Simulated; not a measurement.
Q: The curium ion Cm26+, 70 electrons, occupied as [Xe] 4f14 5d2. Calculated with a radial shooting solver on a logarithmic mesh with Libxc functionals: Dirac Kohn-Sham, PBE, spin-unpolarised, spherical densities, finite nucleus; open shells fill j = l - 1/2 first; Fermi nuclear charge, rms radius 5.8153 fm. Some entries of the table are withheld. Estimate them.

orbital  occ.  eigenvalue (eV)  <r> (bohr)  <r^2> (bohr^2)
1s1/2       2        -129041.7     0.01281       0.0002319
2s1/2       2              (1)     0.05290             (2)
2p1/2       2        -24246.40     0.04254        0.002309
2p3/2       4        -19506.62     0.05333        0.003468
3s1/2       2        -6907.361      0.1379         0.02193
3p1/2       2        -6534.140      0.1291         0.01958
3p3/2       4        -5427.832      0.1484         0.02562
3d3/2       4        -4835.335      0.1276         0.01910
3d5/2       6        -4616.158      0.1332         0.02070
4s1/2       2        -2282.067      0.2974         0.09999
4p1/2       2        -2110.071      0.2946         0.09894
4p3/2       4        -1812.028      0.3313          0.1246
4d3/2       4        -1538.094      0.3254          0.1219
4d5/2       6        -1483.595      0.3360          0.1297
4f5/2       6        -1123.606      0.3187          0.1178
4f7/2       8        -1108.625      0.3237          0.1214
5s1/2       2        -979.9400      0.5861          0.3829
5p1/2       2        -907.2376      0.5992          0.4016
5p3/2       4        -820.1590      0.6583          0.4839
5d3/2       2        -707.4720      0.6902          0.5353
5d5/2       0        -692.0525      0.7062          0.5602

A: 
(1) 2s1/2 eigenvalue (eV): -25051.29
(2) 2s1/2 <r^2> (bohr^2): 0.003389

Time and hardware: the calculation behind this took 0.14 s on one thread (processor not recorded).
